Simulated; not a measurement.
Species: Bk80+. Configuration: [Ne] 3s2 3p5. Method: scalar-relativistic Kohn-Sham, r2SCAN, spin-polarised, spherical densities, finite nucleus; open shells are filled with parallel spins first (spin-orbit coupling, left out, can overturn this in heavy ions); meta-GGA in the generalised Kohn-Sham scheme; Fermi nuclear charge, rms radius 5.82 fm (estimated from 0.836 A^(1/3) + 0.57 fm); computed with a radial shooting solver on a logarithmic mesh with Libxc functionals. Some entries of the table are withheld. Estimate them.

| orbital | occ. | eigenvalue (hartree) | r(max) (bohr) | <r> (bohr) |
|---|---|---|---|---|
| 1s up | 1 | -5131.316 | 0.007357 | 0.01260 |
| 1s down | 1 | -5131.015 | 0.007357 | 0.01260 |
| 2s up | 1 | -1193.151 | 0.04426 | 0.05241 |
| 2s down | 1 | -1193.048 | 0.04426 | 0.05241 |
| 2p up | 3 | -1021.757 | 0.03835 | 0.04944 |
| 2p down | 3 | -1021.543 | 0.03836 | 0.04944 |
| 3s up | 1 | -471.4262 | 0.1218 | 0.1291 |
| 3s down | 1 | -470.7582 | 0.1219 | 0.1291 |
| 3p up | 3 | -422.2958 | 0.1242 | 0.1317 |
| 3p down | 2 | -421.6302 | 0.1243 | 0.1318 |
| 3d up | 0 | -390.0737 | 0.1000 | 0.1180 |
| 3d down | 0 | -389.5383 | 0.09984 | 0.1179 |
| 4s up | 0 | -245.7022 | 0.2454 | 0.2440 |
| 4s down | 0 | -245.3841 | 0.2457 | 0.2443 |
| 4p up | 0 | (1) | 0.2558 | 0.2529 |
| 4p down | 0 | (2) | 0.2562 | 0.2533 |

Answer. 
(1) 4p up eigenvalue (hartree): -226.0986
(2) 4p down eigenvalue (hartree): -225.8185

Run time: the run behind this needed 0.16 s of wall time on one thread (processor not recorded).
